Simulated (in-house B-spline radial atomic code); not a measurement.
# The uranium ion U³⁺: [Rn] (5f7/2)3 (an excited or competing configuration)

All numbers are computed (Dirac-Hartree-Fock, average of the jj configuration; Fermi nucleus of rms radius 5.8571 fm) with an all-electron radial atomic-structure program (B-spline basis), not measured.

Z_r = [3n² - l(l+1)]/(2<r>); Z_e = n√(-2ε); the last column is Slater's effective charge. Values are occupation-weighted means over j. An effective charge above Z reflects the relativistic contraction of the inner shells.

```
shell  electrons   ε (eV)  <r> (bohr)     Z_r    Z_e  Slater
   1s          2  -116460     0.01366  109.82  92.52   91.70
   2s          2   -21959     0.05653  106.14  80.35   87.85
   2p          6   -18595     0.05263   95.01  73.94   87.85
   3s          2  -5644.6       0.147   91.81  61.11   80.75
   3p          6  -4682.5      0.1505   83.08  55.65   80.75
   3d         10  -3697.8      0.1384   75.84  49.46   70.85
   4s          2  -1500.8      0.3198   75.04  42.01   64.25
   4p          6    -1177      0.3418   67.30  37.20   64.25
   4d         10  -805.49       0.357   58.82  30.78   52.85
   4f         14  -429.91      0.3544   50.79  22.48   41.45
   5s          2  -365.22       0.672   55.80  25.91   34.35
   5p          6  -261.19      0.7495   48.70  21.91   34.35
   5d         10  -135.82      0.8866   38.91  15.80   20.85
   6s          2  -80.336       1.492   36.18  14.58   11.70
   6p          6  -51.827       1.778   29.82  11.71   11.70
   5f          3  -31.226       1.404   22.43   7.57   13.30
```

The least bound orbital is 5f7/2 at -31.23 eV, while the most diffuse is 6p3/2 (<r> = 1.844 bohr against 1.404 bohr): energy order and size order differ.

For the 1s electron the small component carries 12.7 % of the norm, the zero-frequency Breit interaction raises the level by 510.8 eV, self-energy by 350 eV, and vacuum polarisation lowers it by 87.19 eV.

The calculation behind this took 1.6 s of wall time on one thread (processor not recorded).
